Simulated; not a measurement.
Reaction (redistribution): `N#C[Si](F)(F)F` + `CB(O)[SiH3]` → `C[Si](F)(F)C#N` + `OB(F)[SiH3]`

Isolated molecules relaxed with PBE0-D4/def2-TZVP; ΔE leaves out vibrations. CCSD(T)/CBS is the MP2 limit (def2-TZVPP, def2-QZVPP) plus CCSD(T) − MP2 in def2-TZVPP, frozen cores. DFT in def2-TZVPP. B3LYP here is the variant with VWN-RPA as its local correlation; programs differ in this. HSE06 is defined as in plane-wave codes. Each species was taken in one conformer, which may not be the lowest.

```tsv
level	ΔE (kcal/mol)	difference from CCSD(T)/CBS
LDA (SPW92)	-5.3	-2.5
PBE-D4	-5.0	-2.2
BLYP-D4	-4.5	-1.7
B97M-V	-2.8	0.0
PBE0-D4	-4.7	-1.9
B3LYP-D4	-4.4	-1.6
r2SCANh-D4	-4.0	-1.2
r2SCAN0-D4	-4.0	-1.2
HSE06-D4	-4.7	-1.9
BHLYP-D4	-4.2	-1.4
ωB97X-V	-4.6	-1.8
ωB97M-V	-4.5	-1.7
B2PLYP	-3.8	-1.0
PBE-QIDH	-3.8	-1.0
PBE	-5.1	-2.3
revPBE	-5.1	-2.3
BLYP	-4.8	-2.0
r2SCAN	-4.0	-1.2
B3LYP	-4.6	-1.8
r2SCANh	-4.0	-1.2
r2SCAN0	-4.0	-1.2
HSE06	-4.8	-2.0
BHLYP	-4.3	-1.5
CAM-B3LYP	-4.7	-1.9
RPA@PBE/def2-TZVPP	-3.0	-0.2
HF/def2-SVP	-9.8	-7.0
MP2/def2-SVP	-7.5	-4.7
CCSD/def2-SVP	-7.8	-5.0
CCSD(T)/def2-SVP	-7.8	-5.0
HF/def2-TZVPP	-4.1	-1.3
MP2/def2-TZVPP	-2.8	0.0
SCS-MP2/def2-TZVPP	-2.7	0.1
CCSD/def2-TZVPP	-3.0	-0.2
CCSD(T)/def2-TZVPP	-3.1	-0.3
HF/def2-QZVPP	-3.5	-0.7
MP2/def2-QZVPP	-2.4	0.4
SCS-MP2/def2-QZVPP	-2.3	0.5
HF/CBS(def2)	-3.5	-0.7
MP2/CBS(def2)	-2.4	0.4
CCSD/CBS(def2)	-2.7	0.1
CCSD(T)/CBS	-2.8	0
```

Largest T1 diagnostic among the species: 0.014.

In def2-TZVPP, CCSD(T) changes the Hartree–Fock value by +1.0 kcal/mol (the triples alone add −0.0 kcal/mol) and MP2 changes it by +1.4 kcal/mol. Leaving LDA and LC-ωPBE aside and taking each functional with its dispersion term where it has one, the values spread over 2.2 kcal/mol, from PBE-D4 to B97M-V. At CCSD(T), def2-SVP lies −5.0 kcal/mol from the extrapolated value and def2-TZVPP −0.3 kcal/mol.

CCSD(T)/CBS has its own doubt, a few kJ/mol and more with outer-core shells, so smaller differences from it don't rank the levels.

Wall times of runs on species here (6 to 11 atoms): BLYP-D4/def2-TZVPP single point (4 runs), 0.95 to 3.1 s each; BHLYP-D4/def2-TZVPP single point (4 runs), 1.5 to 5 s each; CCSD(T)/def2-SVP single point (4 runs), 1.1 to 5.5 s each; wB97X-V/def2-TZVPP single point (4 runs), 3.5 to 12 s each; MP2/def2-QZVPP single point (4 runs), 7.5 to 36 s each; PBE0-D4/def2-TZVP vibrational analysis (4 runs), 30 s to 3.1 min each. They ran on 2 to 4 threads of various Arm Neoverse and Intel Xeon processors. The hosts were shared, so the times are rough. The program was a development build.
